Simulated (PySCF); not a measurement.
Magnetic susceptibility: `[PH3+][B@H-](Br)C1CC1`, C$_{3}$H$_{9}$BBrP

Geometry (Å), atoms numbered from 1 in this order:
```xyz
15

P     2.713   -0.246    3.121
B     1.138    0.939    2.969
Br    0.569    0.955    4.926
C     0.113    0.235    1.974
C    -0.671   -1.004    2.339
C    -1.375    0.307    2.194
H     2.422   -1.541    3.606
H     3.742    0.167    3.999
H     3.461   -0.554    1.953
H     1.583    2.021    2.638
H     0.410    0.293    0.919
H    -0.831   -1.768    1.573
H    -0.559   -1.395    3.356
H    -1.725    0.796    3.107
H    -2.015    0.458    1.320
```

Computed with PySCF, GIAO PBE0/pcSseg-1 magnetisability, rotational g tensor and spin-rotation constants, non-relativistic, gas phase. Geometry: PBE0-D3(BJ)/def2-SVP.

The calculation is non-relativistic, which matters for the atoms heavier than Zn.

Problem. How diamagnetic is it, and how anisotropic?

Solution. Isotropic -1708 × 10⁻³⁰ J/T², or -102.9 × 10⁻⁶ cm³/mol; principal values -1831, -1663, -1629 × 10⁻³⁰ J/T², anisotropy 187 × 10⁻³⁰ J/T² (root of half the summed squared differences of the principal values). The susceptibility is in cgs units.

Problem. Split it along the inertial axes a, b, c into diamagnetic and paramagnetic parts about the centre of mass, with the quadrupole moment.

Solution. 
| axis | χ (10⁻⁶ cm³/mol) | diamagnetic (10⁻⁶ cm³/mol) | paramagnetic (10⁻⁶ cm³/mol) | summed x² of all electrons (Å²) | quadrupole Θ (D Å) |
| --- | --- | --- | --- | --- | --- |
| a | -108.6 | -755.6 | 647.0 | 168.7 | -4.34 |
| b | -101.3 | -864.1 | 762.8 | 143.1 | +10.69 |
| c | -98.7 | -1322.8 | 1224.1 | 35.0 | -6.35 |

Anisotropies 2χaa − χbb − χcc = -17.3 and 2χbb − χaa − χcc = +4.7 × 10⁻⁶ cm³/mol. Θ is traceless in Buckingham's convention.

Problem. And the rotational g tensor?

Solution. 
```tsv
axis	rotational constant (GHz)	g	nuclear part	electronic part
a	1.8347	+0.0099	0.5676	-0.5577
b	1.5512	-0.0034	0.5525	-0.5559
c	0.9455	+0.0012	0.5450	-0.5437
```
Asymmetric top; isotopes 11B, 79Br, 12C, 1H, 31P; no vibrational averaging.

Time and hardware: the PySCF run behind this (15 atoms in its input) took 33 s on one thread of Arm Neoverse V1, with a peak memory of 0.85 GiB. The host was shared, so the time is rough.
